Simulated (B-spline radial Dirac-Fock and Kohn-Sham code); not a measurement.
X-ray scattering factor of Bh

System: neutral bohrium, configuration [Rn] 5f14 6d5 7s2 (predicted ground configuration).

Input of the calculation (task.json; shells as n, l, electrons):

```json
{"items": [{
  "Z": 107,
  "q": 0,
  "cfg": [[1, 0, 2], [2, 0, 2], [2, 1, 6], [3, 0, 2], [3, 1, 6], [3, 2, 10], [4, 0, 2], [4, 1, 6], [4, 2, 10], [4, 3, 14], [5, 0, 2], [5, 1, 6], [5, 2, 10], [5, 3, 14], [6, 0, 2], [6, 1, 6], [6, 2, 5], [7, 0, 2]],
  "A": 270,
  "rrms": 5.9733,
  "do": ["scatter"],
  "s": [0.0, 0.05, 0.1, 0.15, 0.2, 0.25, 0.3, 0.35, 0.4, 0.45, 0.5, 0.6, 0.7, 0.8, 0.9, 1.0, 1.1, 1.2, 1.4, 1.6, 1.8, 2.0, 2.5, 3.0, 3.5, 4.0, 5.0, 6.0],
  "pz": [0, 0.1, 0.2, 0.3, 0.4, 0.5, 0.6, 0.8, 1.0, 1.2, 1.4, 1.6, 1.8, 2.0, 2.5, 3.0, 4.0, 5.0, 7.0, 10.0, 15.0, 20.0, 30.0, 40.0, 60.0, 100.0],
  "hv_scatter": [1000, 2000, 5000, 8047.8, 10000, 17479.3, 20000, 30000, 50000, 100000, 200000, 500000, 1000000]
}]}
```

Run with: `python xray_run.py task.json out`

These are calculated numbers from a radial finite-basis atomic code; the model is configuration-average Dirac-Fock orbitals. f₀ is the Fourier transform of the spherical electron density, S the Waller-Hartree incoherent function, and s = sin θ/λ.

| s (Å⁻¹) | f₀ | S |
| --- | --- | --- |
| 0 | 107.000 | 0.000 |
| 0.05 | 105.501 | 1.881 |
| 0.1 | 101.674 | 5.623 |
| 0.15 | 96.782 | 9.211 |
| 0.2 | 91.681 | 12.555 |
| 0.25 | 86.704 | 15.770 |
| 0.3 | 81.946 | 18.770 |
| 0.35 | 77.437 | 21.540 |
| 0.4 | 73.202 | 24.142 |
| 0.45 | 69.259 | 26.619 |
| 0.5 | 65.615 | 28.980 |
| 0.6 | 59.201 | 33.347 |
| 0.7 | 53.837 | 37.316 |
| 0.8 | 49.345 | 40.999 |
| 0.9 | 45.554 | 44.428 |
| 1 | 42.319 | 47.605 |
| 1.1 | 39.518 | 50.558 |
| 1.2 | 37.050 | 53.326 |
| 1.4 | 32.812 | 58.358 |
| 1.6 | 29.173 | 62.639 |
| 1.8 | 25.942 | 66.151 |
| 2 | 23.084 | 69.057 |
| 2.5 | 17.699 | 74.920 |
| 3 | 14.579 | 79.843 |
| 3.5 | 12.734 | 84.033 |
| 4 | 11.312 | 87.414 |
| 5 | 8.723 | 92.155 |
| 6 | 6.742 | 95.320 |

f₀ starts at the number of electrons, 107, and has fallen to half at s ≈ 0.71 Å⁻¹. The sum of ⟨r²⟩ over the electrons is 85.11 bohr². It fixes the forward electron scattering factor, f_e(0) = (a₀/3)Σ⟨r²⟩ = 15.012 Å.
